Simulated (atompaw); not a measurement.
# Building the PAW (atompaw) potential for Pr (Z = 59) (PBE, scalar-relativistic).

atompaw 4.2.0.5 input, output lines left out:

```
Pr 59
GGA-PBE scalarrelativistic loggrid 2001 logderivrange -5 5 251
6 6 5 4 0 0
6 1 0
5 2 1
4 3 2
0 0 0
c
c
c
c
v
v
c
c
c
v
v
c
c
v
c
2
3.00 2.30 2.75 2.50
n
n
y
4.85
n
modrrkj vanderbiltortho besselshape
3 0.5 vpsmatchnc
2.45
2.35
2.00
3.00
3.00
3.00
```

All-electron outer shells of the reference configuration (PBE, scalar-relativistic, ld1.x):

```csv
shell,level (eV),outermost node (bohr),outermost maximum (bohr)
4d,-116.88,0.30,0.64
5s,-42.17,0.73,1.33
5p,-23.97,0.79,1.51
4f,-6.22,–,0.68
6s,-3.81,1.78,3.66
5d,-3.00,0.90,2.11
6p,-1.34,2.11,4.82
```

Is a potential produced?

No. atompaw 4.2.0.5 stopped with "atompaw: The overlap operator has at least one negative eigenvalue!": the overlap operator built from these waves and projectors is not positive definite.

Timing: the atompaw run behind this lasted 12 s of wall time on one thread (processor not recorded).
